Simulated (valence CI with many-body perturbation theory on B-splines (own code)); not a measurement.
## E1 transitions of Mt LXXVII

Calculated by valence CI with perturbative core correlation (CI+MBPT): five valence electrons over a frozen Dirac-Fock core [Ar] 3d10, a basis of 11 s, 11 p, 10 d, 8 f, 5 g, 2 h functions for each j, with the one-electron correlation potential Σ1, the two-electron term Σ2, the three-electron term Σ3, Breit, model QED; selected CI, second order for the rest, scaled by the run's own slope (own B-spline code, finite nucleus).

No measured spectrum was set against this ion. As an estimate, large intervals hold to a few tenths of a per cent, small ones and those within an open d or f shell to about a per cent. Among the levels kept, up to 2200 cm⁻¹ of a level comes from second order outside the variational space, and about a tenth of that is noise between levels of different J, which matters for small intervals.

Lines 151 to 200 of 600 in falling wavelength, among levels below 17128 × 10³ cm⁻¹, chosen from the strongest by gf and those to the six lowest levels. Wavelengths and rates use the calculated energies. Electric multipoles are in the length gauge with retardation, E1 and E2 with the static RPA response of the core. Weak lines are less certain than strong ones. Lines between different terms over intervals too small for the method are left out, as are lines whose strength nearly cancels. Where a level lies close to another of its J and parity, the split of strength between their lines is uncertain. The highest levels of a list are the least certain.

Levels are named by their leading jj configuration (3d3/2^4 stands for four electrons in 3d with j = 3/2), which in mixed levels can hold well under half, so a name can repeat and another be missing. Letters in brackets count levels of one name in rising energy.

| λ vac (Å) | Upper | Lower | A (s⁻¹) | log gf | Branch % |
| --- | --- | --- | --- | --- | --- |
| 34.87 | (4s^2 4p1/2 4d3/2 4f7/2) J=5/2 [b] | (4s^2 4p1/2 4d3/2 4d5/2) J=3/2 [b] | 3.79e+11 | -0.38 | 0.9 |
| 34.74 | (4s^2 4p1/2 4p3/2^2) J=5/2 | (4s^2 4p1/2^2 4d5/2) J=5/2 | 1.14e+09 | -2.91 | 3.0 |
| 34.74 | (4s 4p1/2^2 4p3/2 4f7/2) J=5/2 [b] | (4s 4p1/2^2 4p3/2 4d5/2) J=3/2 [b] | 4.15e+11 | -0.35 | 3.0 |
| 34.72 | (4s^2 4p1/2 4d3/2 4f7/2) J=9/2 [a] | (4s^2 4p1/2 4d3/2 4d5/2) J=9/2 | 8.71e+10 | -0.80 | 9.2 |
| 34.66 | (4s^2 4p1/2 4d5/2 4f7/2) J=3/2 [b] | (4s^2 4p1/2 4d5/2^2) J=1/2 | 6.00e+11 | -0.36 | 20.0 |
| 34.64 | (4s 4p1/2^2 4d3/2 4f7/2) J=7/2 [b] | (4s 4p1/2^2 4d3/2 4d5/2) J=7/2 [b] | 1.01e+11 | -0.84 | 12.1 |
| 34.62 | (4s^2 4p1/2^2 4f7/2) J=7/2 | (4s^2 4p1/2^2 4d5/2) J=5/2 | 6.80e+11 | -0.01 | 99.9 |
| 34.61 | (4s^2 4p1/2 4d3/2 4f7/2) J=5/2 [a] | (4s^2 4p1/2 4d3/2 4d5/2) J=3/2 [a] | 4.47e+11 | -0.32 | 21.9 |
| 34.61 | (4s 4p1/2^2 4d3/2 4f7/2) J=5/2 [b] | (4s 4p1/2^2 4d3/2 4d5/2) J=3/2 [b] | 2.60e+11 | -0.55 | 15.2 |
| 34.56 | (4s^2 4p1/2 4p3/2 4f7/2) J=7/2 [a] | (4s^2 4p1/2 4p3/2 4d5/2) J=5/2 [a] | 3.49e+11 | -0.30 | 13.4 |
| 34.55 | (4s^2 4p1/2 4d5/2 4f7/2) J=1/2 | (4s^2 4p1/2 4d5/2^2) J=1/2 | 8.10e+11 | -0.54 | 28.0 |
| 34.50 | (4s^2 4p1/2 4d3/2 4f7/2) J=7/2 [a] | (4s^2 4p1/2 4d3/2 4d5/2) J=5/2 [a] | 4.64e+11 | -0.18 | 32.8 |
| 34.47 | (4s 4p1/2^2 4p3/2 4f7/2) J=7/2 [a] | (4s 4p1/2^2 4p3/2 4d5/2) J=5/2 [a] | 4.39e+11 | -0.20 | 25.9 |
| 34.46 | (4s^2 4p1/2 4d3/2 4f7/2) J=3/2 | (4s^2 4p1/2 4d3/2 4d5/2) J=1/2 | 5.26e+11 | -0.43 | 53.8 |
| 34.43 | (4s 4p1/2^2 4d3/2 4f7/2) J=5/2 [b] | (4s 4p1/2^2 4d3/2 4d5/2) J=5/2 [b] | 2.13e+11 | -0.64 | 12.4 |
| 34.42 | (4s^2 4p1/2 4d5/2 4f7/2) J=7/2 [b] | (4s^2 4p1/2 4d5/2^2) J=5/2 | 9.32e+11 | 0.12 | 32.5 |
| 34.41 | (4s^2 4p1/2 4d5/2 4f7/2) J=5/2 [b] | (4s^2 4p1/2 4d5/2^2) J=5/2 | 1.95e+11 | -0.68 | 6.2 |
| 34.40 | (4s 4p1/2^2 4d3/2 4f7/2) J=7/2 [a] | (4s 4p1/2^2 4d3/2 4d5/2) J=5/2 [a] | 4.66e+11 | -0.18 | 53.6 |
| 34.37 | (4s^2 4p1/2 4d3/2 4f7/2) J=9/2 [a] | (4s^2 4p1/2 4d3/2 4d5/2) J=7/2 [a] | 4.85e+11 | -0.07 | 51.3 |
| 34.35 | (4s 4p1/2^2 4d3/2 4f7/2) J=5/2 [a] | (4s 4p1/2^2 4d3/2 4d5/2) J=3/2 [a] | 4.95e+11 | -0.28 | 58.3 |
| 34.27 | (4s 4p1/2^2 4d3/2 4f7/2) J=9/2 [b] | (4s 4p1/2^2 4d3/2 4d5/2) J=7/2 [b] | 4.58e+11 | -0.09 | 57.5 |
| 34.25 | (4s^2 4p1/2 4d5/2 4f7/2) J=5/2 [b] | (4s^2 4p1/2 4d5/2^2) J=3/2 | 1.00e+12 | 0.02 | 31.9 |
| 34.23 | (4s^2 4p1/2 4d3/2 4f7/2) J=5/2 [b] | (4s^2 4p1/2 4p3/2 4f5/2) J=3/2 [b] | 1.78e+11 | -0.73 | 0.4 |
| 34.21 | (4s^2 4p1/2 4d3/2 4f7/2) J=7/2 [a] | (4s^2 4p1/2 4d3/2 4d5/2) J=7/2 [a] | 2.01e+11 | -0.55 | 14.2 |
| 34.20 | (4s^2 4p1/2 4d3/2 4f7/2) J=3/2 | (4s^2 4p1/2 4d3/2 4d5/2) J=3/2 [a] | 2.82e+11 | -0.70 | 28.9 |
| 34.15 | (4s 4p1/2^2 4d3/2 4f7/2) J=3/2 | (4s 4p1/2^2 4d3/2 4d5/2) J=3/2 [b] | 1.53e+11 | -0.97 | 3.1 |
| 34.15 | (4s^2 4p1/2 4p3/2 4f7/2) J=5/2 [a] | (4s^2 4p1/2 4p3/2 4d5/2) J=3/2 [a] | 6.72e+11 | -0.15 | 80.4 |
| 34.13 | (4s 4p1/2^2 4d3/2 4f7/2) J=9/2 [a] | (4s 4p1/2^2 4d3/2 4d5/2) J=7/2 [a] | 4.66e+11 | -0.09 | 62.4 |
| 34.11 | (4s^2 4p1/2 4d5/2 4f7/2) J=9/2 [b] | (4s^2 4p1/2 4d5/2^2) J=9/2 | 9.26e+10 | -0.79 | 2.7 |
| 34.09 | (4s^2 4p1/2 4d5/2 4f7/2) J=7/2 [b] | (4s^2 4p1/2 4d5/2^2) J=9/2 | 9.11e+10 | -0.90 | 3.2 |
| 34.09 | (4s^2 4p1/2 4p3/2 4f7/2) J=7/2 [b] | (4s^2 4p1/2 4p3/2 4d5/2) J=5/2 [a] | 2.30e+11 | -0.49 | 25.0 |
| 34.08 | (4s^2 4p1/2 4d3/2 4f7/2) J=5/2 [a] | (4s^2 4p1/2 4d3/2 4d5/2) J=5/2 [a] | 2.63e+11 | -0.56 | 12.9 |
| 34.08 | (4s 4p1/2^2 4p3/2 4f7/2) J=7/2 [b] | (4s 4p1/2^2 4p3/2 4d5/2) J=7/2 [b] | 7.88e+10 | -0.96 | 0.6 |
| 34.07 | (4s^2 4p1/2 4d5/2 4f7/2) J=11/2 [b] | (4s^2 4p1/2 4d5/2^2) J=9/2 | 1.52e+12 | 0.50 | 52.6 |
| 34.01 | (4s 4p1/2^2 4p3/2 4f7/2) J=9/2 [b] | (4s 4p1/2^2 4p3/2 4d5/2) J=7/2 [b] | 5.59e+11 | -0.01 | 4.0 |
| 33.99 | (4s^2 4p1/2 4d3/2 4f7/2) J=11/2 | (4s^2 4p1/2 4d3/2 4d5/2) J=9/2 | 4.84e+11 | 0.00 | 81.1 |
| 33.98 | (4s^2 4p1/2 4d3/2 4f7/2) J=7/2 [b] | (4s^2 4p1/2 4p3/2 4f5/2) J=5/2 [b] | 3.13e+11 | -0.36 | 0.7 |
| 33.95 | (4s 4p1/2^2 4p3/2 4f7/2) J=3/2 | (4s 4p1/2^2 4p3/2 4d5/2) J=3/2 [a] | 2.79e+11 | -0.72 | 31.6 |
| 33.88 | (4s 4p1/2^2 4p3/2 4f7/2) J=5/2 [a] | (4s 4p1/2^2 4p3/2 4d5/2) J=5/2 [a] | 2.13e+11 | -0.66 | 12.2 |
| 33.85 | (4s^2 4p1/2 4d5/2 4f7/2) J=9/2 [b] | (4s^2 4p1/2 4d5/2^2) J=7/2 | 1.84e+12 | 0.50 | 53.2 |
| 33.66 | (4s 4p1/2^2 4d3/2 4f7/2) J=11/2 | (4s 4p1/2^2 4d3/2 4d5/2) J=9/2 | 4.22e+11 | -0.07 | 61.9 |
| 33.57 | (4s^2 4p1/2 4p3/2 4f7/2) J=11/2 | (4s^2 4p1/2 4p3/2 4d5/2) J=9/2 | 7.62e+11 | 0.19 | 99.9 |
| 33.52 | (4s^2 4p1/2 4d3/2 4f7/2) J=9/2 [b] | (4s^2 4p1/2 4p3/2 4f5/2) J=7/2 [b] | 4.36e+11 | -0.13 | 1.1 |
| 33.41 | (4s^2 4p1/2 4p3/2 4f7/2) J=9/2 [b] | (4s^2 4p1/2 4p3/2 4d5/2) J=9/2 | 2.03e+11 | -0.47 | 27.8 |
| 33.38 | (4s 4p1/2^2 4p3/2 4f7/2) J=11/2 | (4s 4p1/2^2 4p3/2 4d5/2) J=9/2 | 6.99e+11 | 0.15 | 87.4 |
| 33.34 | (4s^2 4p1/2 4d5/2 4f7/2) J=3/2 [b] | (4s^2 4p1/2 4d5/2^2) J=5/2 | 2.27e+11 | -0.82 | 7.5 |
| 33.31 | (4s^2 4p1/2 4p3/2 4f7/2) J=9/2 [a] | (4s^2 4p1/2 4p3/2 4d5/2) J=7/2 [a] | 8.70e+11 | 0.16 | 95.3 |
| 33.23 | (4s 4p1/2^2 4d3/2 4f7/2) J=7/2 [b] | (4s 4p1/2^2 4d3/2 4d5/2) J=7/2 [a] | 8.39e+10 | -0.95 | 10.1 |
| 33.13 | (4s^2 4p1/2 4p3/2 4f7/2) J=5/2 [b] | (4s^2 4p1/2 4p3/2 4d5/2) J=5/2 [a] | 2.74e+11 | -0.57 | 21.9 |
| 33.08 | (4s^2 4p1/2 4p3/2 4f7/2) J=7/2 [a] | (4s^2 4p1/2 4p3/2 4d5/2) J=7/2 [a] | 1.10e+11 | -0.84 | 4.2 |

The run behind this needed 8.8 min of wall time on one thread of Arm Neoverse N1. The host was shared with other jobs, which can slow a run.
